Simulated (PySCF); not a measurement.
Can point charges reproduce the dipole moment of `FC[SiH2][SiH2][SiH2][SiH3]`?

Coordinates (GFN2-xTB, Å) and charges (e) from the PBE0/pcSseg-1 density (PySCF):

```csv
atom,x,y,z,Mulliken,IAO,Hirshfeld,ESP-fitted
F1,1.318,-0.187,-1.533,-0.3451,-0.3329,-0.1106,-0.2226
C2,2.119,-1.000,-0.743,-0.1289,-0.2248,-0.0669,-0.0846
Si3,1.146,-1.533,0.826,+0.3206,+0.4485,+0.2403,+0.2856
Si4,0.113,0.370,1.653,-0.0001,+0.1450,+0.1480,+0.1143
Si5,-0.942,1.713,0.063,+0.0050,+0.1662,+0.1518,+0.1588
Si6,-2.290,0.568,-1.430,+0.2167,+0.3034,+0.2140,+0.1849
H7,2.422,-1.836,-1.375,+0.1337,+0.1519,+0.0462,+0.1049
H8,3.008,-0.410,-0.507,+0.1294,+0.1456,+0.0416,+0.0943
H9,2.164,-2.227,1.627,-0.0517,-0.0981,-0.0719,-0.0955
H10,0.221,-2.581,0.374,-0.0452,-0.1007,-0.0760,-0.0868
H11,1.108,1.114,2.447,-0.0169,-0.0773,-0.0717,-0.0623
H12,-0.851,-0.083,2.672,-0.0187,-0.0828,-0.0767,-0.0735
H13,-1.732,2.734,0.779,-0.0228,-0.0847,-0.0747,-0.0711
H14,0.078,2.513,-0.630,-0.0139,-0.0763,-0.0726,-0.0598
H15,-2.948,1.434,-2.412,-0.0541,-0.0922,-0.0708,-0.0574
H16,-1.571,-0.459,-2.178,-0.0448,-0.0893,-0.0724,-0.0520
H17,-3.371,-0.119,-0.709,-0.0630,-0.1016,-0.0778,-0.0775
```

Q: Compute μ = Σ q r for each scheme (1 e·Å = 4.803 D) and compare with the dipole of the full density.

A: The full density gives (1.10, -0.71, 0.63) D, 1.45 D in size; dipole vectors point from the negative to the positive end.

```
    scheme    μx     μy    μz  size (D)  share of the full size (%)  angle to the full dipole (°)
  Mulliken  0.99  -1.91  1.93      2.89                         199                            29
       IAO  1.03  -1.59  2.14      2.86                         197                            29
 Hirshfeld  0.62  -0.52  0.61      1.02                          70                            12
ESP-fitted  1.11  -0.69  0.65      1.46                         100                             1
```

Q: Which set comes closest?

A: Length of the difference vector: ESP-fitted 0.02 D, Hirshfeld 0.51 D, IAO 1.75 D, Mulliken 1.77 D. Closest: ESP-fitted. The schemes that divide the density aren't constrained to reproduce the dipole.

Q: What is left for the Hirshfeld atoms' own dipoles?

A: The Hirshfeld atoms' densities add up to the full density, so μ = Σ q r + Σ (atomic dipoles). The atomic dipoles sum to (1.10, -0.71, 0.63) − (0.62, -0.52, 0.61) = (0.48, -0.19, 0.02) D, 0.51 D in size.

Q: With the origin at the mean of the coordinates, (0.000, 0.001, -0.063) Å, which are the largest single terms, by size, of the Mulliken dipole along the direction of the full one?

A: Si3 +3.08, Si6 -2.71, H8 +1.42, H7 +1.38, C2 -1.11 D; all 17 atoms together +2.53 D. The single terms depend on the origin, their sum doesn't.

Q: Give the size of the full dipole in other units.

A: 1.45 D = 0.570 au = 0.302 e·Å = 4.84 × 10⁻³⁰ C·m.

Isolated species at its GFN2-xTB geometry (one conformer only). GFN2-xTB frequencies show an imaginary mode (39i cm⁻¹), so this geometry is no minimum at that level.

Shape of the structure used: `[F:1][CH2:2][SiH2:3][SiH2:4][SiH2:5][SiH3:6]`: F1–C2–Si3–Si4 -45°, C2–Si3–Si4–Si5 45°, Si3–Si4–Si5–Si6 47°.

Time and hardware: the PBE0/pcSseg-1 NMR shielding run behind this (17 atoms in its input) took 52 s of wall time on one thread of Arm Neoverse N1, with a peak memory of 0.89 GiB. The host was shared with other jobs, which can slow a run.
